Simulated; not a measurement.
C6H12CuN2O4⁻, that is trans-Cu(NH3)2(malonaldehydate)2 with one electron more. Charge -1, multiplicity 3. Geometry PBE-D4/def2-SVP, that of the neutral doublet; atoms count from 1.

```xyz
25

Cu    0.000    0.001    0.001
N    -1.241    0.233    1.946
H    -1.968    0.959    1.913
H    -0.632    0.461    2.742
H    -1.716   -0.650    2.175
N     1.240   -0.234   -1.946
H     1.973   -0.955   -1.909
H     1.706    0.650   -2.186
H     0.629   -0.476   -2.737
O    -0.193   -2.027    0.104
C     0.722   -2.777    0.555
C     1.952   -2.405    1.141
C     2.343   -1.069    1.382
O     1.728   -0.004    1.084
H     0.529   -3.880    0.488
H     2.624   -3.207    1.480
H     3.323   -0.937    1.912
O     0.193    2.028   -0.104
C    -0.721    2.778   -0.554
C    -1.951    2.406   -1.141
C    -2.342    1.070   -1.381
O    -1.727    0.005   -1.084
H    -0.528    3.881   -0.487
H    -2.623    3.209   -1.480
H    -3.322    0.938   -1.912
```

Single mean-field runs in def2-TZVP are fitted with def2-universal-jkfit. The highest occupied level of the charge -1 triplet lies above zero (up to 1.88 eV). By energy differences it is unbound by 0.41 eV (vertical, to the charge 0 doublet, at PBE0-D4/def2-TZVP) and held by the finite basis. At PBE0-D4/def2-TZVP a singlet of charge -1 lies 2.10 eV below the triplet, each at its own geometry.

Q: Estimate the Mulliken populations from the PBE0/def2-TZVP orbitals of the program.

A: 
```tsv
atom	charge (e)	spin (α − β)	d electrons
Cu1	0.48	0.69	9.41
N2	-0.62	0.00	–
H3	0.25	0.00	–
H4	0.24	0.00	–
H5	0.24	0.00	–
N6	-0.62	0.00	–
H7	0.25	0.00	–
H8	0.24	0.00	–
H9	0.24	0.00	–
O10	-0.39	0.15	–
C11	0.03	0.25	–
C12	-0.25	-0.12	–
C13	0.03	0.25	–
O14	-0.39	0.15	–
H15	0.02	-0.01	–
H16	0.05	0.00	–
H17	0.02	-0.01	–
O18	-0.39	0.15	–
C19	0.03	0.25	–
C20	-0.25	-0.12	–
C21	0.03	0.25	–
O22	-0.39	0.15	–
H23	0.02	-0.01	–
H24	0.05	0.00	–
H25	0.02	-0.01	–
```
Mulliken values and Mayer orders depend strongly on the basis.

Q: Where does the spin sit?

A: Summed by element: Cu 0.69, N 0.00, H -0.02, O 0.58, C 0.75, of 2 unpaired in all. Largest on single atoms: Cu1 0.69, C13 0.25, C11 0.25.

Q: And the Mayer bond orders between bonded heavy atoms (over 0.3)?

A: Cu1–O10 0.47 (2.04 Å); Cu1–O14 0.47 (2.04 Å); Cu1–O18 0.47 (2.04 Å); Cu1–O22 0.47 (2.04 Å); O10–C11 1.51 (1.27 Å); C11–C12 1.33 (1.41 Å); C12–C13 1.33 (1.41 Å); C13–O14 1.51 (1.27 Å); O18–C19 1.51 (1.27 Å); C19–C20 1.33 (1.41 Å); C20–C21 1.33 (1.41 Å); C21–O22 1.51 (1.27 Å).
